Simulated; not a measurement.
C₁₀H₁₄Br₂MnO₄⁺, that is cis-MnBr2(acac)2 with one electron fewer, relaxed as a triplet with UKS PBE-D4/def2-SVP, starting from the PBE-D4/def2-SVP geometry of the neutral quartet. Force threshold 0.03 eV/Å.

The relaxed charge 1 triplet is spin-contaminated (final ⟨S²⟩ up to 3.07, 2.00 for a pure state). In the charge 1 triplet, Br2 and Br3 lie 2.88 Å apart (atoms count from 1), so these atoms are partly bonded to each other. The name describes the quartet; other states may take another shape.

Start:

```tsv
atom	x (Å)	y (Å)	z (Å)
Mn1	1.051	0.663	-0.084
Br2	2.324	1.833	1.535
Br3	2.458	1.184	-1.917
O4	-0.167	0.063	1.334
C5	-1.090	0.752	1.894
C6	-1.736	0.094	3.087
C7	-1.502	2.035	1.474
C8	-0.970	2.681	0.342
C9	-1.498	4.020	-0.102
O10	-0.022	2.220	-0.392
H11	-2.640	0.630	3.428
H12	-1.986	-0.958	2.843
H13	-0.997	0.065	3.915
H14	-2.310	2.531	2.026
H15	-2.393	4.332	0.466
H16	-1.730	3.985	-1.186
H17	-0.698	4.778	0.028
O18	2.030	-0.953	0.231
C19	1.959	-2.058	-0.422
C20	2.988	-3.081	-0.017
C21	1.023	-2.337	-1.435
C22	-0.003	-1.441	-1.806
C23	-1.004	-1.822	-2.867
O24	-0.166	-0.273	-1.308
H25	2.824	-4.061	-0.501
H26	3.994	-2.699	-0.292
H27	2.981	-3.196	1.085
H28	1.063	-3.318	-1.926
H29	-0.946	-2.892	-3.140
H30	-0.810	-1.206	-3.771
H31	-2.027	-1.573	-2.522
```

| step | energy (eV) | largest force component (eV/Å) | SCF passes |
| --- | --- | --- | --- |
| 1 | -190114.3303 | 0.731 | 89 |
| 2 | -190114.3899 | 0.346 | 47 |
| 3 | -190114.4251 | 0.537 | 41 |
| 4 | -190114.5235 | 0.751 | 55 |
| 5 (rejected) | -190114.4426 | 0.819 | 31 |
| 6 | -190114.5976 | 0.359 | 32 |
| 7 | -190114.6062 | 0.074 | 32 |
| 8 | -190114.6079 | 0.050 | 27 |
| 9 | -190114.6096 | 0.076 | 27 |
| 10 | -190114.6118 | 0.118 | 30 |
| 11 | -190114.6133 | 0.100 | 29 |
| 12 | -190114.6154 | 0.061 | 29 |
| 13 | -190114.6165 | 0.054 | 29 |
| 14 | -190114.6173 | 0.041 | 31 |
| 15 | -190114.6176 | 0.039 | 27 |
| 16 | -190114.6179 | 0.026 | 20 |

Force components are those of the run's own axes.

End:

```xyz
31

Mn    0.7677    0.4843   -0.0614
Br    2.4015    1.8387    1.2142
Br    2.5320    1.2734   -1.6093
O    -0.3011    0.0782    1.4239
C    -1.1200    0.8570    2.0669
C    -1.6730    0.2618    3.3268
C    -1.4835    2.1401    1.6278
C    -1.0647    2.6631    0.3843
C    -1.5578    3.9826   -0.1237
O    -0.2496    2.0427   -0.4001
H    -2.4243    0.9176    3.7987
H    -2.1215   -0.7272    3.1065
H    -0.8409    0.0811    4.0382
H    -2.1886    2.7220    2.2335
H    -2.3538    4.4058    0.5126
H    -1.9198    3.8707   -1.1650
H    -0.7031    4.6906   -0.1610
O     1.7748   -1.0807    0.2781
C     1.8971   -2.1380   -0.4511
C     2.9310   -3.1165    0.0138
C     1.1078   -2.3771   -1.5978
C     0.0592   -1.5261   -1.9820
C    -0.8538   -1.8556   -3.1245
O    -0.2198   -0.4068   -1.3821
H     2.9010   -4.0607   -0.5564
H     3.9339   -2.6528   -0.0973
H     2.7954   -3.3183    1.0949
H     1.2624   -3.3062   -2.1595
H    -0.6372   -2.8486   -3.5536
H    -0.7442   -1.0809   -3.9112
H    -1.9074   -1.8141   -2.7840
```

By distances, no bond broke or formed. The bond that changes most is Mn1–Br2, from 2.37 to 2.48 Å (atoms count from 1).

No frequencies were taken in this run, so the end may be a saddle point.

Hardware: 2 threads of AMD EPYC 7R13 on a shared host and a share (18 GiB) of an NVIDIA H100 80GB HBM3. Wall time 63 s.
